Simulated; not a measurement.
Values are calculated unless marked as measured or tabulated.
Species: Eu2+. Configuration: [Kr] 4d10 4f7 5p6 5d2 (not the ground configuration). Code: a radial shooting solver on a logarithmic mesh with Libxc functionals. Model: Dirac Kohn-Sham, exchange-only PBE, spin-unpolarised, spherical densities, finite nucleus; open shells are shared between the two j in proportion to 2j + 1; Fermi nuclear charge, rms radius 5.1115 fm.

Unscreened Slater integrals over Kohn-Sham orbitals (cm^-1). Large and small components are both included. Empty in this configuration: 5s1/2.

integral,value
"F0(5d5/2,5d5/2)",83703
"F2(5d5/2,5d5/2)",43327
"F4(5d5/2,5d5/2)",28493
"F0(5d5/2,5d3/2)",84517
"F2(5d5/2,5d3/2)",43735
"G2(5d5/2,5d3/2)",43715
"G4(5d5/2,5d3/2)",28753
"F0(5d5/2,4f7/2)",106840
"F2(5d5/2,4f7/2)",27832
"F4(5d5/2,4f7/2)",13924
"G1(5d5/2,4f7/2)",14636
"G3(5d5/2,4f7/2)",11385
"G5(5d5/2,4f7/2)",8560.6
"F0(5d5/2,4f5/2)",107000
"F2(5d5/2,4f5/2)",27526
"F4(5d5/2,4f5/2)",13697
"G1(5d5/2,4f5/2)",14161
"G3(5d5/2,4f5/2)",11093
"G5(5d5/2,4f5/2)",8358.7
"F0(5d5/2,5s1/2)",101570
"G2(5d5/2,5s1/2)",32968
"F0(5d3/2,5d3/2)",85358
"F2(5d3/2,5d3/2)",44183
"F0(5d3/2,4f7/2)",108710
"F2(5d3/2,4f7/2)",28868
"G3(5d3/2,4f7/2)",11994
"G5(5d3/2,4f7/2)",9001.3
"F0(5d3/2,4f5/2)",108890
"F2(5d3/2,4f5/2)",28558
"G1(5d3/2,4f5/2)",15043
"G3(5d3/2,4f5/2)",11703
"F0(5d3/2,5s1/2)",103160
"G2(5d3/2,5s1/2)",34843
"F0(4f7/2,4f7/2)",224930
"F2(4f7/2,4f7/2)",104650
"F4(4f7/2,4f7/2)",65209
"F6(4f7/2,4f7/2)",46785
"F0(4f7/2,4f5/2)",226360
"F2(4f7/2,4f5/2)",105380
"F4(4f7/2,4f5/2)",65673
"G2(4f7/2,4f5/2)",105170
"G4(4f7/2,4f5/2)",65549
"G6(4f7/2,4f5/2)",47034
"F0(4f7/2,5s1/2)",166350
"G3(4f7/2,5s1/2)",33837
"F0(4f5/2,4f5/2)",227800
"F2(4f5/2,4f5/2)",106120
"F4(4f5/2,4f5/2)",66152
"F0(4f5/2,5s1/2)",166910
"G3(4f5/2,5s1/2)",33398
"F0(5s1/2,5s1/2)",145450

Timing: the calculation behind this took 0.22 s on one thread (processor not recorded).
